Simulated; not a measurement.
Reactions of CH5FO2Si (`OC(O)(F)[SiH3]`).

Computed with an electronic-structure code on PBE0-D4/def2-TZVP structures; ΔE is electronic, products minus reactants. CCSD(T)/CBS is the MP2 limit (def2-TZVPP, def2-QZVPP) plus CCSD(T) − MP2 in def2-TZVPP, frozen cores. This one scheme is used for every species. DFT in def2-TZVPP. B3LYP here is the variant with VWN-RPA as its local correlation; programs differ in this. Elements past krypton have def2 core potentials. For Sn outer-core shells are correlated without core-valence functions, which leaves a few kJ/mol of doubt a bond. Each species was taken in one conformer, which may not be the lowest.

```csv
reaction,CCSD(T)/CBS(def2) (kJ/mol)
`OC(O)(F)[SiH3]` + `NN[SiH3]` → `NN([SiH3])[SiH3]` + `OC(O)F`,-89
`OC(O)(F)[SiH3]` + `[SiH3]C#CS` → `[SiH3]C#CS[SiH3]` + `OC(O)F`,-95
`OC(O)(F)[SiH3]` + H₂ → `OC(O)F` + SiH₄,?
`OC(O)(F)[SiH3]` + `[SiH3]SS` → `[SiH3]SS[SiH3]` + `OC(O)F`,-95
`OC(O)(F)[SiH3]` + `[NH2][SnH]([OH])[F]` → `[NH2][SnH]([F])[O][SiH3]` + `OC(O)F`,-137
`OC(O)(F)[SiH3]` + `[SH][SnH3]` → `[SiH3][S][SnH3]` + `OC(O)F`,?
```

Question: Fill in the missing values. (Best estimate.)

Answer: The calculation gave: `OC(O)(F)[SiH3]` + H₂ → `OC(O)F` + SiH₄: -53.9 kJ/mol; `OC(O)(F)[SiH3]` + `[SH][SnH3]` → `[SiH3][S][SnH3]` + `OC(O)F`: -99.3 kJ/mol.

Largest T1 diagnostic: 0.014, for `[NH2][SnH]([OH])[F]`.

Wall times of runs on species here (2 to 12 atoms): PBE0-D4/def2-TZVPP single point (14 runs), 0.05 to 5.5 s each; PBE0-D4/def2-TZVP vibrational analysis (10 runs), 0.15 s to 2.8 min each. They ran on 2 to 4 threads of various AMD EPYC, Arm Neoverse and Intel Xeon processors (where recorded). Some hosts were shared with other jobs. The program was a development build.
